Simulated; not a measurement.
```xyz
6

Br    0.858   -2.529   -0.099
B     0.253   -0.747   -0.029
C    -0.788    0.263    0.150
C     0.463    0.697   -0.112
H    -1.769    0.680    0.334
H     0.983    1.636   -0.243
```

The species carries charge 0 and has multiplicity 1.

Question: List the PBE0/def2-TZVPP orbital energies in eV (the Gaussian-basis code of the program). (An estimate is asked.)

Answer: the program gave: Occupied: -13150.15, -1705.04, -1535.59, -1535.53, -1535.52, -279.04, -279.02, -238.86, -185.59, -179.22, -179.05, -179.01, -72.73, -72.68, -72.64, -72.50, -72.50, -23.57, -21.82, -16.04, -15.05, -12.24, -10.17, -9.65, -9.58, -8.53, -7.60. Lowest empty: -0.59, 0.38, 1.02, 1.96, 2.14, 2.47, 3.46, 3.72.
